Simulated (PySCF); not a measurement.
Input for PySCF:
```python
from pyscf import gto, scf, dft

mol = gto.Mole()
mol.atom = '''
    F    -3.323857   -0.574600    0.607657
    C    -2.543408    0.044128   -0.285278
    C    -1.254128   -0.112741   -0.323657
    C     0.032634   -0.266545   -0.339835
    Cl    0.847868   -1.468494   -1.268190
    Br    1.177182    0.899223    0.649764
    H    -3.110991    0.673932   -0.958803
'''
mol.basis = 'def2-sv(p)'
mol.charge = 0
mol.spin = 0
mol.verbose = 4
mol.max_memory = 1800
mol.build()

mf = dft.RKS(mol)
mf.xc = 'pbe0'
mf = mf.density_fit(auxbasis='def2-universal-jkfit')
mf.kernel()
```

Task: Predict the Mulliken (on the basis functions themselves) charges in atom order from DF-PBE0/def2-SV(P) in PySCF.

Result: F1 -0.19, C2 -0.03, C3 0.23, C4 -0.17, Cl5 -0.02, Br6 0.03, H7 0.15

Task: What nuclear repulsion energy does DF-PBE0/def2-SV(P) give?

Result: 439.2324 Eh

Task: What is the computed HOMO-LUMO gap (DF-PBE0/def2-SV(P))?

Result: 6.49 eV

Task: Estimate the HOMO energy that DF-PBE0/def2-SV(P) returns for this input.

Result: -7.74 eV
